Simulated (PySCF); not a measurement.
Calculated molecular-ion clusters (M+•, centroid m/z and relative intensity) of several compounds:

1. 154.0808 (100.0), 155.0829 (13.9), 156.0795 (4.3), 157.0821 (0.4)
2. 134.0675 (100.0), 135.0691 (10.7), 136.0652 (3.8)
3. 111.0499 (100.0), 112.0513 (11.0), 113.0475 (3.8)
4. 180.0189 (100.0), 181.0203 (11.5), 182.0157 (8.6), 183.0173 (0.7)
5. 132.0181 (100.0), 133.0215 (6.5)
6. 174.0165 (100.0), 175.0181 (12.6), 176.0137 (8.9), 177.0154 (0.8)

Lines and terms under 0.3 % are left out. Candidates, as SMILES:
A. `Fc1ccc(F)c(F)c1`
B. `CC[P@](=S)(C[SiH3])C(C)=O`
C. `[SiH]1(CCCC1)C#N`
D. `C=C(C)[C@@H]1C[SiH2][C@@H]1C(C)=O`
E. `C=C([SiH2]OC(C)=S)C(C)=O`
F. `CCCP(C)C[SiH3]`

Question: Match clusters and compounds, and give each formula.

Answer: 
1 = D, C8H14OSi, monoisotopic mass of the neutral 154.0814 u; relative to that species, one 13C gives 8.7 % at +1, one 29Si gives 5.1 % at +1 and one 30Si gives 3.3 % at +2.
2 = F, C5H15PSi, monoisotopic mass of the neutral 134.0681 u; relative to that species, one 13C gives 5.4 % at +1, one 29Si gives 5.1 % at +1 and one 30Si gives 3.3 % at +2.
3 = C, C5H9NSi, monoisotopic mass of the neutral 111.0504 u; relative to that species, one 13C gives 5.4 % at +1, one 29Si gives 5.1 % at +1, one 15N gives 0.4 % at +1 and one 30Si gives 3.3 % at +2.
4 = B, C5H13OPSSi, monoisotopic mass of the neutral 180.0194 u; relative to that species, one 13C gives 5.4 % at +1, one 29Si gives 5.1 % at +1, one 33S gives 0.8 % at +1, one 34S gives 4.5 % at +2 and one 30Si gives 3.3 % at +2.
5 = A, C6H3F3, monoisotopic mass of the neutral 132.0187 u; relative to that species, one 13C gives 6.5 % at +1.
6 = E, C6H10O2SSi, monoisotopic mass of the neutral 174.0171 u; relative to that species, one 13C gives 6.5 % at +1, one 29Si gives 5.1 % at +1, one 33S gives 0.8 % at +1, one 34S gives 4.5 % at +2, one 30Si gives 3.3 % at +2 and one 18O gives 0.4 % at +2.

Question: Weight all lines of cluster 2 by their intensities. What mean results?

Answer: 134.231 u over all lines, faint ones too (the ion lacks one electron, 0.0005 u); standard atomic weights give 134.234 g/mol for C5H15PSi.

Question: Give the exact less the nominal mass of each, in mDa.

Answer: C6H3F3 +18.7, C5H13OPSSi +19.4, C5H9NSi +50.4, C8H14OSi +81.4, C6H10O2SSi +17.1, C5H15PSi +68.1 (neutral, monoisotopic).

Abundances used (%; other tables differ somewhat): 12C 98.93, 13C 1.07; 28Si 92.2297, 29Si 4.6832, 30Si 3.0872; 16O 99.757, 17O 0.038, 18O 0.205; 1H 99.9885, 2H 0.0115; 14N 99.632, 15N 0.368; 32S 94.93, 33S 0.76, 34S 4.29, 36S 0.02.

A cluster can't tell isomers apart.

Cost: 6 timed runs behind this (inputs of 12 to 24 atoms) needed 24 s to 3.8 min of wall time each (median 1.7 min), on one thread of various AMD EPYC, Arm Neoverse and Intel Xeon processors (where recorded). Some hosts were shared with other jobs, which can slow a run.
